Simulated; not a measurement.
Cost and result for the atomization energy of C$_{2}$H$_{7}$GaOSi (`O/[C]([GaH2])=C/[SiH3]`) (12 atoms, 11 bonds).

```xyz
12

O    -1.692   -1.333    0.926
C    -0.771   -0.514    0.333
Ga   -1.518    0.732   -1.007
C     0.510   -0.644    0.718
Si    1.974    0.303    0.114
H    -2.567   -1.148    0.571
H    -3.081    0.524   -1.128
H    -0.752    1.785   -1.856
H     0.698   -1.404    1.481
H     1.579    1.299   -0.915
H     2.636    1.017    1.240
H     2.985   -0.618   -0.476
```

Charge 0, multiplicity 1. Correlated methods include outer-core shells of Ga, which these sets cover unevenly. Scalar relativity is left out up to krypton. The structure was optimised at the PBE0-D4/def2-TZVP level. It is one conformer, not always the lowest. Program: an electronic-structure code. All runs use 4 threads of an INTEL XEON PLATINUM 8581C on a shared host. Times are those of one run each, without the atoms' runs, and a repeat can differ threefold. Electronic energies, without spin–orbit coupling; frozen cores. CCSD(T)/CBS adds CCSD(T) − MP2 in def2-TZVPP to the MP2 limit, and its time is that of the two runs behind it. T1 = 0.014. With those shells the extrapolation isn't a true limit.

CCSD(T)/CBS is a level of theory with its own doubt, some kJ/mol a heavy atom from the limit and from the frozen cores, so smaller differences don't rank the functionals.

```csv
level,functions,wall time
LDA (SPW92)/def2-TZVPP,281,1.5 s
BLYP-D4/def2-TZVPP,281,2 s
revPBE-D4/def2-TZVPP,281,2.1 s
BHLYP-D4/def2-TZVPP,281,3.2 s
PBE0-D4/def2-TZVPP,281,3.3 s
CAM-B3LYP-D4/def2-TZVPP,281,3.9 s
r2SCANh-D4/def2-TZVPP,281,4.6 s
PBE-QIDH/def2-TZVPP,281,6 s
ωB97X-V/def2-TZVPP,281,7.5 s
CCSD(T)/def2-SVP,127,8 s
MP2/def2-QZVPP,540,27 s
CCSD(T)/def2-TZVPP,281,3.2 min
CCSD(T)/CBS(def2),–,3.7 min
```

(1) What atomization energy does each give, and how far from CCSD(T)/CBS? (An estimate is asked.)

Answers

(1) The calculation gave: 
```json
{"level": "LDA (SPW92)/def2-TZVPP", "atomization (kJ/mol)": "4607.1", "difference from CCSD(T)/CBS": "575.9", "per bond": "52.4"}
{"level": "BLYP-D4/def2-TZVPP", "atomization (kJ/mol)": "3999.6", "difference from CCSD(T)/CBS": "-31.6", "per bond": "-2.9"}
{"level": "revPBE-D4/def2-TZVPP", "atomization (kJ/mol)": "3984.7", "difference from CCSD(T)/CBS": "-46.5", "per bond": "-4.2"}
{"level": "BHLYP-D4/def2-TZVPP", "atomization (kJ/mol)": "3903.4", "difference from CCSD(T)/CBS": "-127.8", "per bond": "-11.6"}
{"level": "PBE0-D4/def2-TZVPP", "atomization (kJ/mol)": "4011.8", "difference from CCSD(T)/CBS": "-19.4", "per bond": "-1.8"}
{"level": "CAM-B3LYP-D4/def2-TZVPP", "atomization (kJ/mol)": "4033.0", "difference from CCSD(T)/CBS": "1.8", "per bond": "0.2"}
{"level": "r2SCANh-D4/def2-TZVPP", "atomization (kJ/mol)": "4011.7", "difference from CCSD(T)/CBS": "-19.5", "per bond": "-1.8"}
{"level": "PBE-QIDH/def2-TZVPP", "atomization (kJ/mol)": "3992.6", "difference from CCSD(T)/CBS": "-38.6", "per bond": "-3.5"}
{"level": "ωB97X-V/def2-TZVPP", "atomization (kJ/mol)": "4039.5", "difference from CCSD(T)/CBS": "8.3", "per bond": "0.8"}
{"level": "CCSD(T)/def2-SVP", "atomization (kJ/mol)": "3799.6", "difference from CCSD(T)/CBS": "-231.6", "per bond": "-21.1"}
{"level": "MP2/def2-QZVPP", "atomization (kJ/mol)": "4038.5", "difference from CCSD(T)/CBS": "7.3", "per bond": "0.7"}
{"level": "CCSD(T)/def2-TZVPP", "atomization (kJ/mol)": "3934.2", "difference from CCSD(T)/CBS": "-97.0", "per bond": "-8.8"}
{"level": "CCSD(T)/CBS(def2)", "atomization (kJ/mol)": "4031.2", "difference from CCSD(T)/CBS": "0.0", "per bond": "0.0"}
```

From r2SCAN to r2SCAN0 (25 % exact exchange), in def2-TZVPP and without D4, the atomization energy moves by −66.4 kJ/mol: exact exchange takes away binding that semilocal exchange gives to molecules. In def2-TZVPP, CCSD(T) changes the Hartree–Fock value by +1037.7 kJ/mol (the triples alone add +63.5 kJ/mol) and MP2 changes it by +1084.4 kJ/mol; breaking electron pairs costs correlation energy, which Hartree–Fock lacks. The D4 term adds +46.4 kJ/mol with B3LYP and +24.4 kJ/mol with PBE0; it sums over pairs of atoms, weighted by their polarisabilities, and B3LYP, whose exchange is more repulsive, gets the larger term.

B3LYP here is the variant with VWN-RPA as its local correlation; programs differ in this.

Hardware used for the timed runs behind this: 2 to 4 threads of Intel Xeon Platinum 8581C (where recorded). Some machines were shared with other jobs. The program was a development build.
